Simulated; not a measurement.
Task: Coherent X-ray form factor from a spherical all-electron density. All-electron calculation, non-relativistic Kohn-Sham, TPSS, spin-polarised, spherical densities, point nucleus; meta-GGA in the generalised Kohn-Sham scheme. Program: a radial shooting solver on a logarithmic mesh with Libxc functionals.

| sin(theta)/lambda (1/angstrom) | f0 (electrons) |
|---|---|
| 0.05 | 87.984 |
| 0.1 | 83.629 |
| 0.15 | 78.958 |
| 0.2 | 74.472 |
| 0.25 | 70.241 |
| 0.3 | 66.343 |
| 0.4 | 59.570 |
| 0.5 | 53.750 |
| 0.6 | 48.557 |
| 0.8 | 40.004 |
| 1 | 33.660 |
| 1.25 | 27.516 |
| 1.5 | 22.556 |
| 2 | 16.151 |

The species is in the configuration that NIST lists as its ground one. Which atom or ion scatters so?

Result: Neutral thorium, [Rn] 6d2 7s2. Extrapolating in s^2 from the first two rows gives f0(0) = 89.4, near the electron count 90; among species with that count, the fall with angle is slower the higher Z, and the table is that of Z = 90; from so few rows the species is fixed only to a neighbour or two.

The run behind this took 0.35 s (wall time) on one thread (processor not recorded).
